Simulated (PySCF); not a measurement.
# Telling isomers of C5H9NOSi apart by NMR

PySCF 2.14 calculation with shieldings: GIAO PBE0/pcSseg-1 and structure optimised with GFN2-xTB; fast rotation and ring inversion assumed for equivalent nuclei, no solvent, one conformer, non-relativistic Hamiltonian.

Referencing at the same level of theory: TMS for 1H (σ = 31.72 ppm) and 13C (σ = 186.93 ppm). Where no couplings were computed, multiplicities follow the n + 1 count of equivalent neighbours, and m marks all less simple cases (inequivalent or close neighbours, rings, F or P nearby). Acid and N–H amide carbonyl carbons lie up to 10 ppm further downfield in solution (hydrogen bonding). Shifts are as computed. Against solution values, carbons near 30 ppm lie about +3 ppm off and those near 130 ppm about +5 ppm. Of 1309 compounds with measured shifts, 239 miss one by over three times the rms of a fit or turn the order of signals round; such compounds aren't used in these exercises. OH and NH positions are gas-phase values without hydrogen bonding to other molecules.

(1) Tabulate the signals of `C/C=C(/C#N)O[SiH2]C`, `O=C1CC=C([SiH3])CN1`, `Cc1ccoc1N[SiH3]` and their relative energies.

(2) What is the quickest way to tell C/C=C(/C#N)O[SiH2]C from Cc1ccoc1N[SiH3]?

(3) What is the quickest way to tell O=C1CC=C([SiH3])CN1 from Cc1ccoc1N[SiH3]?

(4) What is the quickest way to tell C/C=C(/C#N)O[SiH2]C from O=C1CC=C([SiH3])CN1?

Answers

(1) 
| SMILES | carbon types | δC | δH | E rel. (kcal/mol) |
| --- | --- | --- | --- | --- |
| C/C=C(/C#N)O[SiH2]C | 2×C 1×CH 2×CH3 | 135.0, 131.4, 120.5, 14.5, -3.2 | 6.01 (q, 1H), 5.22 (q, 2H), 2.00 (d, 3H), 0.38 (t, 3H) | 0.0 |
| O=C1CC=C([SiH3])CN1 | 2×C 1×CH 2×CH2 | 169.5, 150.8, 137.2, 48.3, 40.4 | 6.85 (t, 1H), 4.73 (br, 1H), 4.22 (s, 3H), 4.03 (m, 2H), 2.93 (m, 2H) | 0.2 |
| Cc1ccoc1N[SiH3] | 2×C 2×CH 1×CH3 | 157.5, 136.0, 120.9, 95.3, 11.0 | 7.02 (m, 1H), 6.44 (m, 1H), 4.86 (s, 3H), 2.96 (br s, 1H), 2.02 (s, 3H) | 2.3 |

Energies are electronic energies at PBE0/pcSseg-1 on these geometries, without zero-point or thermal terms, each for the one conformer computed, which needn't be the lowest.

(2) Both give the same number of carbon signals, but DEPT or the intensities differ. The first has an alkene carbon bearing oxygen (C) at 131.4 ppm, the second an aromatic carbon bearing nitrogen (C) at 157.5 ppm. Their most deshielded carbons lie at 135.0 and 157.5 ppm. In the proton spectra the most deshielded non-exchanging signals are 6.01 (q, 1H) and 7.02 (m, 1H).

(3) Both give the same number of carbon signals, but DEPT or the intensities differ. The first has an allylic sp3 CH2 bonded to N at 48.3 ppm, the second a methyl carbon on an aromatic ring (CH3) at 11.0 ppm. Their most deshielded carbons lie at 169.5 and 157.5 ppm.

(4) Both give the same number of carbon signals, but DEPT or the intensities differ. The first has an allylic methyl carbon (CH3) at 14.5 ppm, the second an allylic sp3 CH2 bonded to N at 48.3 ppm. Their most deshielded carbons lie at 135.0 and 169.5 ppm. In the proton spectra the most deshielded non-exchanging signals are 6.01 (q, 1H) and 6.85 (t, 1H).

Timing: 3 timed runs behind this (PBE0/pcSseg-1 NMR shielding; inputs of 17 atoms) took 38 to 55 s of wall time each, on one thread of Arm Neoverse N1 or Arm Neoverse V1. The hosts were shared with other jobs, which can slow a run.
